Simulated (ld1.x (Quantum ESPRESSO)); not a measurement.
**Cutoff test, At (Z = 85), TM semilocal**

- Element: astatine (At)
- Generator: ld1.x (Quantum ESPRESSO) 7.5
- Type: norm-conserving Troullier–Martins (semilocal form)
- Functional: PBEsol
- Relativity: scalar-relativistic
- Frozen core: [Xe] 4f14
- Valence charge: 17
- Reference configuration: 5d10 6s2 6p5
- Partial waves: 6s (bound): rc 1.65 bohr; 5d (bound): rc 1.00 bohr; 6p (bound): rc 1.60 bohr
- Local potential: the p channel
- Core correction: none

The pseudo-atom Hamiltonian at the reference potential is diagonalised in spherical Bessel functions j_l(qr) that vanish at 20 bohr, with q² up to the cutoff. All-electron valence levels (Ry): 6s -1.4284, 5d -2.9104, 6p -0.4919.

How do the lowest levels (Ry) of each channel move with the cutoff, and are there ghosts?

```tsv
cutoff (Ry)	s #1	s #2	d #1	d #2	p #1	Σ f·Δε (mRy)
8	-1.3451	-0.0400	-0.4410	0.0675	-0.3925	25357.6
12	-1.4031	-0.0450	-1.0155	0.0649	-0.4194	19362.6
21	-1.4114	-0.0457	-2.0901	0.0621	-0.4263	8565.3
30	-1.4239	-0.0465	-2.5982	0.0608	-0.4560	3310.8
45	-1.4269	-0.0468	-2.8839	0.0599	-0.4878	288.7
55	-1.4278	-0.0468	-2.9068	0.0598	-0.4898	47.3
70	-1.4283	-0.0469	-2.9081	0.0598	-0.4899	33.0
100	-1.4284	-0.0469	-2.9098	0.0598	-0.4912	8.8
120	-1.4284	-0.0469	-2.9101	0.0598	-0.4915	4.9
180	-1.4284	-0.0469	-2.9103	0.0598	-0.4918	0.9
230	-1.4284	-0.0469	-2.9104	0.0598	-0.4919	0.5
400	-1.4284	-0.0469	-2.9104	0.0598	-0.4919	0.0
```

Result: no extra level below or beside the all-electron valence levels (s, d, p tested); the semilocal form is local in each channel, so this says nothing of the separable form that plane-wave codes build from it; 10 mRy is reached at 100 Ry and 1 mRy at 180 Ry.

Timing: the run behind this took 3.2 s of wall time on one thread (processor not recorded).
